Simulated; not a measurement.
Geometry optimisation, RKS PBE0/STO-3G.

The input (input.yaml):

```yaml
crystal:
  periodic: [false, false, false]
  atoms:
    - { symbol: O, position_ang: [0.6375, -1.8689, -1.1268] }
    - { symbol: C, position_ang: [0.2972, -0.9069, -0.0741] }
    - { symbol: S, position_ang: [1.5974, 0.3879, -0.0479] }
    - { symbol: Si, position_ang: [0.0124, 1.4459, 0.6719] }
    - { symbol: C, position_ang: [-0.9054, 0.0625, -0.3446] }
    - { symbol: F, position_ang: [-2.1002, -0.301, 0.1901] }
    - { symbol: H, position_ang: [1.5834, -1.9179, -1.0884] }
    - { symbol: H, position_ang: [0.266, -1.4403, 0.8666] }
    - { symbol: H, position_ang: [-0.1578, 1.3183, 2.1933] }
    - { symbol: H, position_ang: [-0.142, 2.8101, 0.1411] }
    - { symbol: H, position_ang: [-1.0233, 0.3534, -1.3605] }
basis:
  gaussian: { orbitals: STO-3G }
hamiltonian:
  xc: pbe0
relax:
  f_tol: 0.015
  max_steps: 40
```

Launched with:

```bash
$ dft run input.yaml --threads 1 --pin off --max-ram 2048MiB --backend cpu --events-out ev --progress --plain --runs-dir out
```

Task: Where does it end, and by what steps?

Result: The forces met the threshold. Limits of this set-up: minimal basis. After 11 steps the energy has fallen by 1.071 eV; H9 moved furthest, 0.45 Å.

```csv
step,energy less start (eV),largest force component (eV/Å),accepted
0,0.0000,5.554,yes
1,-0.8674,1.022,yes
2,-0.9696,0.616,yes
3,-0.9937,1.759,yes
4,-0.8904,2.267,no
5,-1.0532,0.605,yes
6,-1.0666,0.049,yes
7,-1.0688,0.136,yes
8,-1.0701,0.105,yes
9,-1.0705,0.026,yes
10,-1.0706,0.019,yes
11,-1.0706,0.004,yes
```

```xyz
11
Properties=species:S:1:pos:R:3
O 0.608 -1.535 -1.394
C 0.431 -0.880 -0.122
S 1.739 0.372 0.356
Si -0.010 1.523 0.686
C -0.862 0.049 -0.187
F -2.010 -0.538 0.345
H 1.352 -2.206 -1.197
H 0.314 -1.623 0.702
H -0.382 1.693 2.075
H -0.092 2.807 0.023
H -1.023 0.282 -1.266
```

Whether the end is a true minimum wasn't checked by a vibrational analysis.

The run took 70 s on 1 thread of AMD EPYC 7R43 64-Core Processor (Zen 3), with other jobs on the host, peak memory 0.19 GiB.
